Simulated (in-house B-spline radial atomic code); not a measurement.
Ionisation energies along the 41-electron series, configuration [Kr] 4d5, as differences of self-consistent energies. NIST's values go from ground level to ground level; the uncertainty of those that are theory runs from under 0.1 % in few-electron ions to several per cent in heavy many-electron ones. Computed with a B-spline radial code for spherical atoms: non-relativistic Hartree-Fock, average of the configuration, point nuclei.

This level leaves out relativity, spin-orbit splitting included, which matters for heavy ions.

| ion | configuration after | ionisation energy (eV) | IE/(q+1)² (eV) | -ε less Coulomb ΔSCF (eV) | tabulated value (eV) | computed minus tabulated (eV) |
| --- | --- | --- | --- | --- | --- | --- |
| Re34+ | [Kr] 4d4 | 1463.6 | 1.1948 | 1.1927 | 1454 | 10 |
| Os35+ | [Kr] 4d4 | 1537.4 | 1.1863 | 1.1961 | 1528 | 9 |
| Ir36+ | [Kr] 4d4 | 1612.9 | 1.1781 | 1.1994 | 1603 | 10 |
| Pt37+ | [Kr] 4d4 | 1690.1 | 1.1704 | 1.2027 | 1680 | 10 |
| Au38+ | [Kr] 4d4 | 1769.0 | 1.163 | 1.2059 | 1758 | 11 |
| Hg39+ | [Kr] 4d4 | 1849.6 | 1.156 | 1.209 | 1839 | 11 |
| Tl40+ | [Kr] 4d4 | 1932.0 | 1.1493 | 1.212 | 1920 | 12 |
| Pb41+ | [Kr] 4d4 | 2016.0 | 1.1429 | 1.2149 | 2004 | 12 |
| Bi42+ | [Kr] 4d4 | 2101.8 | 1.1367 | 1.2178 | 2090 | 12 |
| Po43+ | [Kr] 4d4 | 2189.3 | 1.1308 | 1.2206 | 2177 | 12 |
| At44+ | [Kr] 4d4 | 2278.4 | 1.1252 | 1.2233 | 2266 | 12 |
| Rn45+ | [Kr] 4d4 | 2369.3 | 1.1197 | 1.226 | 2357 | 12 |
| Fr46+ | [Kr] 4d4 | 2462.0 | 1.1145 | 1.2286 | 2450 | 12 |
| Ra47+ | [Kr] 4d4 | 2556.3 | 1.1095 | 1.2312 | 2544 | 12 |
| Ac48+ | [Kr] 4d4 | 2652.3 | 1.1047 | 1.2337 | 2639 | 13 |
| Th49+ | [Kr] 4d4 | 2750.0 | 1.1 | 1.2361 | 2737 | 13 |
| Pa50+ | [Kr] 4d4 | 2849.5 | 1.0955 | 1.2385 | 2837 | 12 |
| U51+ | [Kr] 4d4 | 2950.7 | 1.0912 | 1.2408 | 2938 | 13 |
| Np52+ | [Kr] 4d4 | 3053.5 | 1.087 | 1.2431 | 3041 | 13 |
| Pu53+ | [Kr] 4d4 | 3158.1 | 1.083 | 1.2453 | 3146 | 12 |
| Am54+ | [Kr] 4d4 | 3264.4 | 1.0791 | 1.2475 | 3251 | 13 |

Run times: 42 timed runs behind this needed 0.04 to 0.07 s of wall time each (median 0.07 s), on one thread (processor not recorded).
